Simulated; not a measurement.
Reaction (formal exchange of groups at a C–C bond): `C=C=C[CH2][GeH3]` + `F[SiH2]F` → `F[SiH](F)[CH2][GeH3]` + `C=C=C`

Calculated with an electronic-structure code (gas phase, PBE0-D4/def2-TZVP geometries, no zero-point term in ΔE). CCSD(T)/CBS is the MP2 limit (def2-TZVPP, def2-QZVPP) plus CCSD(T) − MP2 in def2-TZVPP, frozen cores. This one scheme is used for every species. For Ge outer-core shells are correlated without core-valence functions, which leaves a few kJ/mol of doubt a bond. Scalar relativity is left out up to krypton. Each species was taken in one conformer, which may not be the lowest.

```csv
species,HF/CBS(def2) energy (Eh)
`C=C=C[CH2][GeH3]`,-2231.53847
`F[SiH2]F`,-489.23692
`F[SiH](F)[CH2][GeH3]`,-2604.88040
`C=C=C`,-115.91537
```

**Question.** Work out ΔE.

**Answer.** ΔE = (-2604.88040) + (-115.91537) − (-2231.53847) − (-489.23692) = -0.02038 Eh = -53.5 kJ/mol. CCSD(T)/CBS gives -55.3 kJ/mol.

Largest T1 diagnostic among the species: 0.012.

Wall-clock times of runs on species here: CCSD(T)/def2-QZVPP single point (2 runs), 11 s to 1.9 min each. They ran on 4 threads of Arm Neoverse V1 or Arm Neoverse V2. Shared hosts; development build.
